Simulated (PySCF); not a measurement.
Intended: Cl$_{4}$OW, triplet, at a GFN2-xTB geometry (such geometries of metal compounds can be far from the true shape) (the triplet is an excited state: W(VI) is d$^0$ and the ground state is a closed-shell singlet) (core potentials on W), DF-PBE0/def2-SV(P) in PySCF.

Input for PySCF:
```python
from pyscf import gto, scf, dft

mol = gto.Mole()
mol.atom = '''
W     0.25704091   -0.07911421   -0.14061006
0     1.67341971   -0.51505920   -0.91541710
Cl    0.35727403   -0.50247166    2.15030814
Cl   -1.31046181    0.79585182   -1.62888222
Cl   -1.25259048   -1.85307778   -0.03267149
Cl    0.29940269    2.14645794    0.55409741
'''
mol.basis = 'def2-sv(p)'
mol.ecp = {'W': 'def2-sv(p)'}
mol.spin = 2
mol.verbose = 4
mol.build()

mf = dft.UKS(mol)
mf.xc = 'pbe0'
mf = mf.density_fit(auxbasis='def2-universal-jkfit')
mf.kernel()
```

What the program printed (banner, timings and long lists left out):

```
Traceback (most recent call last):
  File "site-packages/pyscf/gto/basis/__init__.py", line 695, in load
  File "site-packages/basis_set_exchange/api.py", line 235, in get_basis
  File "site-packages/basis_set_exchange/misc.py", line 226, in expand_elements
  File "site-packages/basis_set_exchange/misc.py", line 43, in _Z_from_str
  File "site-packages/basis_set_exchange/lut.py", line 241, in element_Z_from_sym
  File "site-packages/basis_set_exchange/lut.py", line 171, in element_data_from_sym
KeyError: "No element data for symbol 'X'"

During handling of the above exception, another exception occurred:

Traceback (most recent call last):
  File "input.py", line 16, in <module>
    mol.build()
  File "site-packages/pyscf/gto/mole.py", line 2563, in build
  File "site-packages/pyscf/gto/mole.py", line 458, in format_basis
  File "site-packages/pyscf/gto/mole.py", line 493, in converter
  File "site-packages/pyscf/gto/mole.py", line 486, in load
  File "site-packages/pyscf/gto/basis/__init__.py", line 698, in load
pyscf.lib.exceptions.BasisNotFoundError: def2-sv(p)
```

Problem. Find the mistake and give the fix.

Solution. The element symbol of atom 2 was typed as 0. The program stops before any SCF cycle: `pyscf.lib.exceptions.BasisNotFoundError: def2-sv(p)`. Mend: type O.
```diff
-0     1.67341971   -0.51505920   -0.91541710
+    O     1.67341971   -0.51505920   -0.91541710
```
The mended run converges to -1981.91398 Eh.
